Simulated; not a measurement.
# Molecular dynamics of H₃SNO₂

Input:

```yaml
accuracy: low
crystal:
  lattice:
    - [7.67443, 0.0, 0.0]
    - [0.0, 7.67443, 0.0]
    - [0.0, 0.0, 7.67443]
  atoms:
    - { symbol: S, position: [0.84687998, 0.90325374, 0.05120738] }
    - { symbol: O, position: [0.87625251, 1.02783854, -0.09011688] }
    - { symbol: O, position: [0.93615907, 0.73627729, 0.04167254] }
    - { symbol: S, position: [0.52633086, 0.17412333, 0.30975895] }
    - { symbol: O, position: [0.48282278, 0.28969669, 0.45557824] }
    - { symbol: O, position: [0.38161499, 0.12514161, 0.19421537] }
    - { symbol: S, position: [0.20273848, 0.83192746, 0.65914018] }
    - { symbol: O, position: [0.20048716, 1.01944841, 0.62287172] }
    - { symbol: O, position: [0.28135018, 0.72040407, 0.52609766] }
    - { symbol: S, position: [-0.0003416, 0.32541514, 0.43849824] }
    - { symbol: O, position: [-0.04012133, 0.4211368, 0.59821902] }
    - { symbol: O, position: [0.07630143, 0.4215644, 0.29394326] }
    - { symbol: "N", position: [0.29040306, 0.42713149, 0.88748217] }
    - { symbol: H, position: [0.25132973, 0.36069042, 0.99651148] }
    - { symbol: H, position: [0.17740074, 0.4663716, 0.82749653] }
    - { symbol: H, position: [0.34170978, 0.33593444, 0.80425763] }
    - { symbol: "N", position: [0.48578922, 0.7939234, 0.93587614] }
    - { symbol: H, position: [0.41155775, 0.89024679, 0.98950415] }
    - { symbol: H, position: [0.52917718, 0.83009465, 0.81568453] }
    - { symbol: H, position: [0.41919056, 0.67694033, 0.92833559] }
    - { symbol: "N", position: [0.66071125, 0.6584958, 0.39885915] }
    - { symbol: H, position: [0.75483725, 0.71531995, 0.47405882] }
    - { symbol: H, position: [0.57711803, 0.75446062, 0.35942266] }
    - { symbol: H, position: [0.58876799, 0.57935554, 0.4786239] }
    - { symbol: "N", position: [0.65992915, 0.38664659, 0.12155666] }
    - { symbol: H, position: [0.68799925, 0.49367726, 0.20019898] }
    - { symbol: H, position: [0.76656422, 0.35485219, 0.04785318] }
    - { symbol: H, position: [0.56052274, 0.42075504, 0.03832802] }
basis:
  ecutwfc: 420.0
kpoints:
  mp_grid: { grid: [1, 1, 1] }
hamiltonian:
  xc: pbe
scf:
  occupations: { method: fermi_dirac, width: 0.05 }
  lower_state_search: "off"
md:
  timestep: 0.5
  n_steps: 300
  ensemble: nvt_langevin
  temperature: 300.0
  initial_velocities: maxwell_boltzmann
  seed: 90403
  friction: 0.02
```

Run as:

```bash
$ dft run input.yaml --threads 1 --pin off --max-ram 3072MiB --backend cpu --events-out ev --progress --plain --runs-dir out
```

It starts from a partly relaxed structure (largest force component 0.37 eV/Å).

Output, in part (step lines):

```
md step     0: t =     0.00 fs  T =   289.3 K  F+E_penalty+E_count = -9871.84028062 eV  E_kin = 1.047006 eV  (12 SCF iters)
md step     1: t =     0.50 fs  T =   280.2 K  F+E_penalty+E_count = -9871.81416852 eV  E_kin = 1.014254 eV  (10 SCF iters)
md step     2: t =     1.00 fs  T =   263.0 K  F+E_penalty+E_count = -9871.74171014 eV  E_kin = 0.951692 eV  (10 SCF iters)
md step     3: t =     1.50 fs  T =   245.6 K  F+E_penalty+E_count = -9871.64969509 eV  E_kin = 0.888824 eV  (9 SCF iters)
md step     4: t =     2.00 fs  T =   224.8 K  F+E_penalty+E_count = -9871.57257775 eV  E_kin = 0.813667 eV  (9 SCF iters)
md step     5: t =     2.50 fs  T =   211.1 K  F+E_penalty+E_count = -9871.53039554 eV  E_kin = 0.763984 eV  (7 SCF iters)
md step     6: t =     3.00 fs  T =   217.4 K  F+E_penalty+E_count = -9871.53556483 eV  E_kin = 0.786887 eV  (7 SCF iters)
md step     7: t =     3.50 fs  T =   231.8 K  F+E_penalty+E_count = -9871.57462083 eV  E_kin = 0.838907 eV  (7 SCF iters)
[... lines left out ...]
md step   300: t =   150.00 fs  T =   336.2 K  F+E_penalty+E_count = -9871.20977852 eV  E_kin = 1.216784 eV  (9 SCF iters)
```

The steps, from the saved trajectory:

```json
{"time (fs)": "0.0", "T (K)": "289", "potential energy less start (eV)": "0.000"}
{"time (fs)": "5.0", "T (K)": "217", "potential energy less start (eV)": "0.219"}
{"time (fs)": "10.0", "T (K)": "193", "potential energy less start (eV)": "0.328"}
{"time (fs)": "15.0", "T (K)": "213", "potential energy less start (eV)": "0.347"}
{"time (fs)": "20.0", "T (K)": "166", "potential energy less start (eV)": "0.549"}
{"time (fs)": "25.0", "T (K)": "222", "potential energy less start (eV)": "0.437"}
{"time (fs)": "30.0", "T (K)": "216", "potential energy less start (eV)": "0.395"}
{"time (fs)": "35.0", "T (K)": "199", "potential energy less start (eV)": "0.371"}
{"time (fs)": "40.0", "T (K)": "213", "potential energy less start (eV)": "0.415"}
{"time (fs)": "45.0", "T (K)": "246", "potential energy less start (eV)": "0.401"}
{"time (fs)": "50.0", "T (K)": "224", "potential energy less start (eV)": "0.454"}
{"time (fs)": "55.0", "T (K)": "209", "potential energy less start (eV)": "0.364"}
{"time (fs)": "60.0", "T (K)": "236", "potential energy less start (eV)": "0.438"}
{"time (fs)": "65.0", "T (K)": "261", "potential energy less start (eV)": "0.380"}
{"time (fs)": "70.0", "T (K)": "287", "potential energy less start (eV)": "0.312"}
{"time (fs)": "75.0", "T (K)": "279", "potential energy less start (eV)": "0.365"}
{"time (fs)": "80.0", "T (K)": "243", "potential energy less start (eV)": "0.454"}
{"time (fs)": "85.0", "T (K)": "221", "potential energy less start (eV)": "0.321"}
{"time (fs)": "90.0", "T (K)": "217", "potential energy less start (eV)": "0.413"}
{"time (fs)": "95.0", "T (K)": "189", "potential energy less start (eV)": "0.451"}
{"time (fs)": "100.0", "T (K)": "199", "potential energy less start (eV)": "0.473"}
{"time (fs)": "105.0", "T (K)": "246", "potential energy less start (eV)": "0.439"}
{"time (fs)": "110.0", "T (K)": "242", "potential energy less start (eV)": "0.487"}
{"time (fs)": "115.0", "T (K)": "251", "potential energy less start (eV)": "0.441"}
{"time (fs)": "120.0", "T (K)": "227", "potential energy less start (eV)": "0.467"}
{"time (fs)": "125.0", "T (K)": "240", "potential energy less start (eV)": "0.555"}
{"time (fs)": "130.0", "T (K)": "213", "potential energy less start (eV)": "0.646"}
{"time (fs)": "135.0", "T (K)": "246", "potential energy less start (eV)": "0.568"}
{"time (fs)": "140.0", "T (K)": "293", "potential energy less start (eV)": "0.647"}
{"time (fs)": "145.0", "T (K)": "326", "potential energy less start (eV)": "0.565"}
{"time (fs)": "150.0", "T (K)": "336", "potential energy less start (eV)": "0.631"}
```

All steps were run. The mean temperature of the second half is 19 % below the set value. A run of 0.15 ps of so small a system gives no equilibrium averages. Limits of this set-up: coarse k mesh, low accuracy level.

Mean squared displacements from the first frame to the last, about the centre of mass: S 0.05 Å², O 0.12 Å², N 0.22 Å², H 0.61 Å².

Last frame:

```xyz
28
Lattice="7.6744 0.0000 0.0000 0.0000 7.6744 0.0000 0.0000 0.0000 7.6744" Properties=species:S:1:pos:R:3
S 6.521 7.013 0.263
O 6.400 8.073 -0.767
O 7.460 5.874 0.040
S 4.189 1.585 2.321
O 3.521 2.312 3.414
O 3.248 0.805 1.483
S 1.629 6.694 4.991
O 1.811 8.061 4.696
O 2.119 5.677 4.043
S -0.021 2.334 3.513
O -0.209 3.310 4.543
O 0.683 2.688 2.246
N 2.448 3.119 6.745
H 1.976 2.190 6.985
H 1.734 3.761 7.158
H 2.506 3.106 5.744
N 4.556 6.049 7.319
H 3.763 5.871 7.940
H 4.139 6.757 6.665
H 4.723 5.227 6.768
N 5.202 4.914 3.049
H 6.259 5.024 3.182
H 4.746 5.820 3.068
H 4.681 4.296 3.746
N 4.701 3.089 0.974
H 4.890 3.867 1.651
H 5.538 2.734 0.462
H 3.942 3.242 0.270
```

Run time: 11 min on 1 thread of Arm Neoverse V2 (shared host), peak memory 0.46 GiB.
